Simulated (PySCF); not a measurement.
A ladder of Hamiltonians for At(79+) (astatine, charge +79)

Occupied: 1s1/2, 2s1/2, 2p1/2. Hartree-Fock calculated with PySCF 2.14 in an uncontracted even-tempered set (18 s from 24 bohr⁻², ratio 2.3; 16 p from 28 bohr⁻², ratio 2.3), Gaussian nucleus throughout. NR is non-relativistic, sf-X2C the spin-free one-electron X2C Hamiltonian, X2C adds the bare one-electron spin-orbit term, X2C-SNSO screens it by Boettger's factors, DC is four-component Dirac-Coulomb, and the Gaunt and Breit terms are added at first order (total energies over the DC spinors, levels after relaxing the spinors in that mean field). QED terms are absent. Levels marked empty are virtual spinors of this ion.

| Hamiltonian | E (hartree) | E − E(DC) (hartree) | CPU seconds |
| --- | --- | --- | --- |
| X2C | -11912.4704 | 3.3097 | 0.51 |
| X2C-SNSO | -11907.9145 | 7.8657 | 0.5 |
| DC | -11915.7801 | 0.0000 | 27 |
| DC+Gaunt | -11899.0997 | 16.6804 | 47 |
| DC+Breit | -11899.9301 | 15.8500 | 130 |

```csv
level (eV),X2C,X2C-SNSO,DC,DC+Gaunt,DC+Breit
1s1/2,-105825.8,-105829.9,-105939.5,-105607.3,-105618.0
2s1/2,-25977.4,-25978.6,-25995.4,-25959.0,-25962.4
2p1/2,-25689.1,-25627.9,-25648.3,-25574.0,-25581.6
2p3/2 (empty),-22427.2,-22444.6,-22448.4,-22415.6,-22423.2
3s1/2 (empty),-10838.5,-10838.7,-10843.1,-10833.0,-10834.4
```

Weight of the small component: 1s1/2 0.106, 2s1/2 0.0260, 2p1/2 0.0260, 2p3/2 0.0228, 3s1/2 0.0107.

Koopmans' value for the highest occupied level at DC+Breit: 25581.6 eV, against an ionisation energy of 25580 ± 140 eV (theoretical estimate listed by NIST; NIST Atomic Spectra Database, ionization energies); the former lacks relaxation, correlation, QED and recoil.

The whole ladder took 210 s of wall time on 1 thread of Neoverse-N1 (shared host), launched as `OMP_NUM_THREADS=1 python relrun2.py TASK.json OUT` (a driver that calls PySCF for each Hamiltonian).
